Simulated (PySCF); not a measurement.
# What settings do to a single point of Tl(CN)3

The sound run of Tl(CN)3 (singlet) uses PySCF 2.14.0, RKS PBE0, Tl def2-SVP with ECP60, C def2-SVP, N def2-SVP; non-relativistic Hamiltonian with scalar-relativistic core potentials where named; density fitting; no spin-orbit coupling, grid (50, 194), threshold 1e-8 Eh and 55 cycles, at the relaxed geometry:

```xyz
7

Tl    0.5431    0.0000    0.0000
C    -0.5216    0.0000    1.8408
N    -1.1023    0.0000    2.8451
C    -0.5216    0.0000   -1.8408
N    -1.1023    0.0000   -2.8451
C     2.6692    0.0000    0.0000
N     3.8293    0.0000    0.0000
```

There Tl1 has a Mulliken charge of 0.59 e and the dipole about the centre of mass is 0.01 D. Each run below changes one thing and starts from free metal ions and neutral atoms unless it says otherwise; with 55 cycles, smearing, a level shift and second-order steps follow where DIIS fails, and their cycles count. Energy shifts count from the sound run.

| change | outcome | cycles | energy shift (eV) | largest force component (eV/Å) | charge on Tl1 (e) | dipole about the centre of mass (D) |
| --- | --- | --- | --- | --- | --- | --- |
| start from a density of up to 30 smeared cycles (not counted) | converged | 8 | 0.0000 | 0.01 | 0.59 | 0.01 |
| grid (10, 14) | converged | 9 | 8.51 | 2.85 | 0.88 | 0.44 |

**Question.** One further run converged with energy shift (eV) 0.76, largest force component (eV/Å) 5.97, charge on Tl1 (e) 0.74, dipole about the centre of mass (D) 0.01. Which change was it?
A. cycle limit 5
B. threshold 0.0001
C. all coordinates × 1.05

**Answer.** C.

**Question.** And the other changes listed?

**Answer.** 
```
          change        outcome  cycles  energy shift (eV)  largest force component (eV/Å)  charge on Tl1 (e)  dipole about the centre of mass (D)
   cycle limit 5  not converged       5                  –                               –                  –                                    –
threshold 0.0001      converged       6             0.0000                            0.01               0.59                                 0.01
```

Unsound on purpose, so not properties of the compound: grid (10, 14).

Forces carry noise of the integration grid, about 0.01 to 0.03 eV/Å.

Run times: 7 timed runs behind this (inputs of 7 atoms; 1 unconverged or failed) lasted 1.1 to 65 s of wall time each (median 3.7 s), on 2 threads of Arm Neoverse V1. The hosts were shared, so the times are rough.
